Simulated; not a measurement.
Reactions of `BNC(=N)F`.

Isolated molecules relaxed with PBE0-D4/def2-TZVP; ΔE leaves out vibrations. CBS: MP2 limit from def2 TZ/QZ plus the TZ coupled-cluster correction, frozen cores. This one scheme is used for every species, atoms too. Double bonds are as drawn, so ΔE can hold a change between cis and trans. DFT in def2-TZVPP. Open shells (•) are unrestricted, without spin–orbit coupling. Spin–orbit coupling would lower the free atoms: a little for B, C, F. For Ge outer-core shells are correlated without core-valence functions, so the limit isn't a true one: a few kJ/mol of doubt a bond, and 10 to 20 or more in all where bonds break to atoms. Scalar relativity is left out up to krypton. Each species was taken in one conformer, which may not be the lowest.

```
                                                   reaction  B2PLYP (kJ/mol)  HF/CBS(def2) (kJ/mol)  ωB97X-V (kJ/mol)  ωB97M-V (kJ/mol)  CCSD(T)/CBS(def2) (kJ/mol)
                                    `BNC(=N)F` → `N=C(N)BF`              -63                    -54               -56               -58                         -67
       `BNC(=N)F` + `[OH][GeH3]` → `B[O][GeH3]` + `N=C(N)F`              -26                    -30               -25               -24                         -21
          `BNC(=N)F` + `N=C(F)S` → `B/N=C(/F)S` + `N=C(N)F`                5                     16                 9                 9                          14
                                   `BNC(=N)F` → `NC1(F)BN1`              128                    153               114               114                         118
`BNC(=N)F` + `O[SiH2][GeH3]` → `BO[SiH2][GeH3]` + `N=C(N)F`              -18                    -24               -19               -18                         -16
                    `BNC(=N)F` → B• + C• + F• + 4 H• + 2 N•             3509                   2421              3548              3555                        3506
                                    `BNC(=N)F` → `N/C=N/BF`             -157                   -160              -146              -150                        -153
              `BNC(=N)F` + `CC(N)O` → `BNC(C)O` + `N=C(N)F`              -31                    -25               -31               -31                         -29
                       `BNC(=N)F` + HCl → `N=C(F)Cl` + `BN`               33                     51                37                35                          36
                  `BNC(=N)F` + `OCCO` → `BOCCO` + `N=C(N)F`              -20                    -25               -18               -17                         -16
```

Largest T1 diagnostic: 0.015, for `B/N=C(/F)S`.

Wall times of runs on species here (2 to 13 atoms): PBE0-D4/def2-TZVPP single point (18 runs), 0.2 to 7 s each on 2 to 4 threads; wB97X-V/def2-TZVPP single point (18 runs), 0.6 to 14 s each on 2 to 4 threads; B97M-V/def2-TZVPP single point (14 runs), 0.7 to 17 s each on 2 to 4 threads; PBE0-D4/def2-TZVP relaxation (18 runs), 0.65 to 48 s each on 2 to 4 threads; CCSD(T)/def2-TZVPP single point (18 runs), 0.25 s to 3.2 min each on 2 to 4 threads, plus one NVIDIA H100 GPU for one of the runs; PBE0-D4/def2-TZVP vibrational analysis (14 runs), 1.5 s to 3.3 min each on 2 to 4 threads. They ran on various AMD EPYC, Arm Neoverse and Intel Xeon processors (where recorded). Some hosts and some GPUs were shared, and the program was a development build.
